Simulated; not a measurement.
Q: The francium ion Fr14+, configuration [Xe] 4f14 5d5. Method: scalar-relativistic Kohn-Sham, r2SCAN, spin-polarised, spherical densities, finite nucleus; open shells are filled with parallel spins first (spin-orbit coupling, left out, can overturn this in heavy ions); meta-GGA in the generalised Kohn-Sham scheme; Fermi nuclear charge, rms radius 5.6951 fm; computed with a radial shooting solver on a logarithmic mesh with Libxc functionals. Some entries of the table are withheld. Estimate them.

orbital  occ.  eigenvalue (eV)  <1/r> (bohr^-1)
1s down     1        -101688.1            111.3
1s up       1        -101688.1            111.3
2s up       1        -18848.87            26.23
2s down     1        -18847.37            26.23
2p up       3        -15976.43            22.51
2p down     3        -15975.21            22.51
3s up       1        -4854.510            9.716
3s down     1        -4854.231            9.716
3p up       3        -4041.715            8.650
3p down     3        -4041.322            8.651
3d up       5        -3273.086            8.066
3d down     5        -3272.133            8.065
4s up       1        -1372.873            4.214
4s down     1        -1371.746            4.210
4p up       3        -1105.250            3.759
4p down     3        -1104.308            3.756
4d up       5        -813.7296            3.392
4d down     5        -812.5273            3.392
4f up       7              (1)            3.036
4f down     7              (2)            3.040
5s up       1        -468.0185            1.878
5s down     1        -461.5078            1.896
5p up       3        -385.2583            1.659
5p down     3        -377.5312            1.674
5d up       5        -289.1115            1.427
5d down     0        -280.3843            1.437

A: 
(1) 4f up eigenvalue (eV): -497.8400
(2) 4f down eigenvalue (eV): -496.3513

Timing: the calculation behind this took 0.24 s of wall time on one thread (processor not recorded).
